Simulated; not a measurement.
Reaction (ligand exchange at a B–O bond): `BO[SiH](C)F` + `CCN` → `BNCC` + `C[SiH](O)F`

Gas-phase electronic energies from the program, PBE0-D4/def2-TZVP geometries. CCSD(T)/CBS adds triple-zeta CCSD(T) − MP2 to the extrapolated MP2 energy (def2 sets, frozen cores). Functionals use def2-TZVPP. B3LYP here is the variant with VWN-RPA as its local correlation; programs differ in this. Each species was taken in one conformer, which may not be the lowest.

```json
{"level": "PBE0-D4", "ΔE (kcal/mol)": "-6.0"}
{"level": "B3LYP-D4", "ΔE (kcal/mol)": "-5.0"}
{"level": "HF/def2-TZVPP", "ΔE (kcal/mol)": "-1.2"}
{"level": "MP2/def2-TZVPP", "ΔE (kcal/mol)": "-5.5"}
{"level": "SCS-MP2/def2-TZVPP", "ΔE (kcal/mol)": "-4.6"}
{"level": "CCSD/def2-TZVPP", "ΔE (kcal/mol)": "-4.5"}
{"level": "SCS-MP2/def2-QZVPP", "ΔE (kcal/mol)": "-4.6"}
{"level": "HF/CBS(def2)", "ΔE (kcal/mol)": "-0.9"}
```

(1) What does CCSD(T)/CBS give? (Best estimate.)

Largest T1 diagnostic among the species: 0.012.

## Answers

(1) The program gave: -5.1 kcal/mol. The listed levels differ from it by -0.9, 0.1, 3.9, -0.4, 0.5, 0.6, 0.5, 4.2 kcal/mol.

In def2-TZVPP, CCSD(T) changes the Hartree–Fock value by −3.9 kcal/mol (the triples alone add −0.5 kcal/mol) and MP2 changes it by −4.4 kcal/mol. From PBE to PBE0 (25 % exact exchange), in def2-TZVPP and without D4, ΔE moves by +0.8 kcal/mol.

CCSD(T)/CBS has its own doubt, a few kJ/mol and more with outer-core shells, so smaller differences from it don't rank the levels.

Wall times of runs on species here (9 to 12 atoms): PBE0-D4/def2-TZVPP single point (4 runs), 1.2 to 3.3 s each on 2 to 4 threads; MP2/def2-QZVPP single point (4 runs), 8.5 to 32 s each on 2 to 4 threads; PBE0-D4/def2-TZVP relaxation (4 runs), 7.5 to 36 s each on 2 to 4 threads; PBE0-D4/def2-TZVP vibrational analysis (3 runs), 47 s to 2.9 min each on 2 threads. The processor was Arm Neoverse V2 (where recorded). Some hosts were shared, and the program was a development build.
